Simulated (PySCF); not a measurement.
Precursor series W OH-CH3. Gas-phase values, no solvent. One relaxed conformer stands for each flexible species; it need not be the lowest.

Method: TPSSh-D3(BJ)/def2-TZVP // BP86-D3(BJ)/def2-SVP run with PySCF. All candidates: neutral, multiplicity 1. 

```
Item              Value
-------------  --------
LUMO           -2.27 eV
HOMO–LUMO gap   4.57 eV
HOMO           -6.83 eV
```

Q: Identify which member has these values.
A. [W(OH)3(CH3)3]
B. [W(OH)4(CH3)2]
C. [W(OH)6]
D. [W(OH)(CH3)5]

A: A, [W(OH)3(CH3)3]. The others give [W(OH)4(CH3)2]: -2.57 eV, 4.26 eV, -6.83 eV; [W(OH)(CH3)5]: -2.43 eV, 4.12 eV, -6.54 eV; [W(OH)6]: -3.18 eV, 4.71 eV, -7.89 eV
